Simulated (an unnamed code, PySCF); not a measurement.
Pulling on the B1–H2 bond in BCl2H (SMILES ClBCl) (multiplicity 1 held, fragments rigid). Energies count from the point at 1.182 Å.
Geometry at that point (charge 0, multiplicity 1):
```xyz
4

B     -0.4996    -0.3156    -0.3776
H     -1.3415    -0.8474    -1.0138
Cl    -0.3583     1.4202    -0.4187
Cl     0.5841    -1.2776     0.5894
```

Restricted levels (R-, RO-) in cc, def2 and unpolarised 6-31G sets keep to the state of the molecule at rest. Unrestricted levels (U-) break spin symmetry where that is lower. Active spaces are followed from a long bond inwards. Levels need not reach the same state.

Cores are frozen in the correlated methods. Rows in 3-21G, 6-31G* carry no dispersion term and start afresh at each structure (6-31G* with six Cartesian d functions).

Codes used: unnamed code; PySCF for 3-21G rows, 6-31G* rows. Each number belongs to the level named beside it.

```
level                                      energy at R = 3.781 Å (kcal/mol)
-----------------------------------------  --------------------------------
R-HF/3-21G                                                           193.10
U-HF/6-31G*                                                           89.30
U-HF/cc-pV(T+d)Z                                                      88.46
U-PBE/cc-pV(T+d)Z                                                    104.13
R-wB97X-V/cc-pV(T+d)Z                                                   ___
U-wB97X-V/cc-pV(T+d)Z                                                110.20
R-CCSD/cc-pV(T+d)Z                                                   120.85
U-CCSD(T)/cc-pV(T+d)Z                                                108.99
FIC-NEVPT4(SD) on CASSCF(2,2)/cc-pV(T+d)Z                            108.38
```

With the bond stretched this far, R-CCSD on its closed-shell reference ends too high (120.85 kcal/mol, against 108.99 for U-CCSD(T) and 108.38 for FIC-NEVPT4(SD)): this is a failure of the method, not the bond's true energy.

Q: Fill in the missing entries.

A: 
- R-wB97X-V/cc-pV(T+d)Z, energy at R = 3.781 Å (kcal/mol): 162.12

Doubts at one or more of the structures used: a restricted determinant that unrestricted orbitals would lower (R-HF/3-21G, R-wB97X-V/cc-pV(T+d)Z, R-CCSD/cc-pV(T+d)Z); a spin-contaminated determinant (U-HF/6-31G*, U-HF/cc-pV(T+d)Z, U-PBE/cc-pV(T+d)Z, U-wB97X-V/cc-pV(T+d)Z, U-CCSD(T)/cc-pV(T+d)Z); other coupled-cluster roots lie near (R-CCSD/cc-pV(T+d)Z); T1 above 0.05 (R-CCSD/cc-pV(T+d)Z).
